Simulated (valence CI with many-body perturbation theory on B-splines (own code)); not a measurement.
Values are calculated unless marked as measured or tabulated.
**Db32+ in three bases**

Method: configuration interaction combined with many-body perturbation theory (CI+MBPT): five valence electrons over a frozen Dirac-Fock core [Xe] 4f14, radial functions for each j: 7 s, 7 p, 8 d, 6 f, 4 g, 1 h, with the one-electron correlation potential Σ1 (screened to all orders), the two-electron term Σ2, the three-electron term Σ3, Breit, model QED; selected single and double excitations, second order for the rest, scaled by the run's own slope (own B-spline code, finite nucleus).

No measured spectrum was set against this ion. As an estimate, large intervals hold to a few tenths of a per cent, small ones and those within an open d or f shell to about a per cent. Among the levels kept, up to 280 cm⁻¹ of a level comes from second order outside the variational space, and about a tenth of that is noise between levels of different J, which matters for small intervals. Only levels of the ground parity were solved; by the run's estimate the other parity begins above the list, which can be wrong where configurations are misplaced.

The reference run has the lowest level (5d3/2^4 5d5/2) J=5/2 and an ionisation energy of 1023.52 eV. Its largest variational space holds 19997 state functions.

Levels are named by their leading jj configuration (3d3/2^4 stands for four electrons in 3d with j = 3/2), which in mixed levels can hold well under half, so a name can repeat and another be missing. Letters in brackets count levels of one name in rising energy.

Changed runs:
A. basis 6 s, 6 p, 5 d, 5 f, 1 g
B. basis 5 s, 5 p, 4 d, 4 f

Excitation energies of the reference run in cm⁻¹, and shifts in cm⁻¹:

```tsv
Level	Reference	A	B
(5d3/2^3 5d5/2^2) J=5/2 [a]	177031	-337	-758
(5d3/2^3 5d5/2^2) J=7/2 [a]	203806	-214	+245
(5d3/2^3 5d5/2^2) J=3/2 [a]	207267	-136	+218
(5d3/2^3 5d5/2^2) J=11/2	210604	-90	+314
(5d3/2^3 5d5/2^2) J=9/2	220465	-165	+732
(5d3/2^3 5d5/2^2) J=5/2 [b]	228070	-123	+1099
(5d3/2^3 5d5/2^2) J=1/2	236289	-11	+1275
(5d3/2^3 5d5/2^2) J=7/2 [b]	237687	-76	+1284
(5d3/2^3 5d5/2^2) J=3/2 [b]	277429	+111	+1892
(5d3/2^2 5d5/2^3) J=5/2 [a]	378457	-412	-723
(5d3/2^2 5d5/2^3) J=7/2 [a]	399106	-373	+55
(5d3/2^2 5d5/2^3) J=11/2	403584	-238	+96
Ionisation energy (eV)	1023.52	-0.08	-0.23
```

Run times: 3 timed runs behind this took 67 s to 3.2 min of wall time each, on one thread of Arm Neoverse V1. The hosts were shared with other jobs, which can slow a run.
